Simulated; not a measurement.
Reactions of ClH₆NSi₂, SMILES `N[SiH]([SiH3])Cl`.

Computed with an electronic-structure code on PBE0-D4/def2-TZVP structures; ΔE is electronic, products minus reactants. CCSD(T)/CBS is the MP2 limit (def2-TZVPP, def2-QZVPP) plus CCSD(T) − MP2 in def2-TZVPP, frozen cores. This one scheme is used for every species. DFT in def2-TZVPP. Elements past krypton have def2 core potentials. For Br, Ge, In, Se outer-core shells are correlated without core-valence functions, which leaves a few kJ/mol of doubt a bond. Scalar relativity is left out up to krypton. One conformer a species, not always the lowest.

```tsv
reaction	PBE-D4 (kJ/mol)	MP2/CBS(def2) (kJ/mol)	CCSD(T)/CBS(def2) (kJ/mol)
`N[SiH]([SiH3])Cl` + `N[SiH](F)S` → `N[Si@H](F)S[Si@@H](N)Cl` + SiH₄	-61	-82	-71
`N[SiH]([SiH3])Cl` + H₂Se → `N[SiH]([SiH3])[SeH]` + HCl	40	40	41
`N[SiH]([SiH3])Cl` + H₂S → `N[SiH]([SiH3])S` + HCl	42	46	46
`N[SiH]([SiH3])Cl` + `C[NH][In]([F])[F]` → `CN[SiH]([SiH3])Cl` + `[NH2][In]([F])[F]`	-9	-7	-7
`N[SiH]([SiH3])Cl` + `N[SiH2]O[SiH](N)O` → `N[Si@H](Cl)O[Si@@H](N)O` + `N[SiH2][SiH3]`	5	2	2
`N[SiH]([SiH3])Cl` → `N[SiH3]` + `[SiH]Cl`	223	227	214
`N[SiH]([SiH3])Cl` + `N[SiH3]` → `N[SiH](Cl)N[SiH3]` + SiH₄	-65	-94	-87
`N[SiH]([SiH3])Cl` + `[NH2][GeH2][OH]` → `[NH2][GeH2][O][SiH](N)Cl` + SiH₄	-123	-153	-147
`N[SiH]([SiH3])Cl` + H₂ → `[SiH3][SiH2]Cl` + NH₃	40	49	41
`N[SiH]([SiH3])Cl` + HBr → `N[SiH]([SiH3])Br` + HCl	1	-2	0
```

Largest T1 diagnostic: 0.016, for `[NH2][In]([F])[F]`.

Wall times of runs on species here (2 to 14 atoms): PBE-D4/def2-TZVPP single point (25 runs), 0.1 to 11 s each on 2 to 4 threads, plus one NVIDIA H100 GPU for 4 of the runs; PBE0-D4/def2-TZVP vibrational analysis (19 runs), 0.15 s to 6.6 min each on 2 to 4 threads. They ran on various AMD EPYC, Arm Neoverse and Intel Xeon processors (where recorded). Some hosts and some GPUs were shared with other jobs. The program was a development build.
